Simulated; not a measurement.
Species: the chromium ion Cr2+. Configuration: [Ar] 3d4 (the NIST ground configuration).

Calculated with a radial shooting solver on a logarithmic mesh with Libxc functionals: non-relativistic Kohn-Sham, XLYP, spin-unpolarised, spherical densities, point nucleus.

Energy parts (hartree):
| part | energy |
|---|---|
| total | -1043.68553 |
| kinetic | 1042.87553 |
| electron-nucleus | -2462.46615 |
| Hartree | 424.15745 |
| exchange-correlation | -48.25237 |

Orbitals (lengths in bohr, moments of r in powers of bohr; r(90%) holds 90 % of the orbital's charge):
orbital,occ.,eigenvalue (hartree),<1/r>,r(90%)
1s,2,-215.3088,23.53,0.114
2s,2,-24.97846,4.978,0.459
2p,6,-21.35131,4.925,0.428
3s,2,-3.44058,1.556,1.36
3p,6,-2.43048,1.432,1.48
3d,4,-0.84768,1.085,2.12

The highest occupied level is 3d at -23.067 eV. For comparison, the ionisation energy in NIST's Atomic Spectra Database is 30.96 eV (measured). In exact Kohn-Sham theory the highest level is minus the ionisation energy, but local and semilocal functionals leave it too shallow, through self-interaction and a potential that decays too fast; potentials with the right tail come closer. The electron density at the nucleus is 9328 e/bohr^3. Virial ratio -V/T = 2.00078. Summed over all electrons, <r^2> = 16.91 bohr^2, which gives a Langevin (diamagnetic) susceptibility term of -13.4 x 10^-6 cm^3/mol. The density falls to 0.001 e/bohr^3 at r = 3.15 bohr.

Beside tabulated values, note that spin-unpolarised runs miss the spin-polarisation part of the exchange energy of open shells.

Cost: the run behind this took 0.05 s of wall time on one thread (processor not recorded).
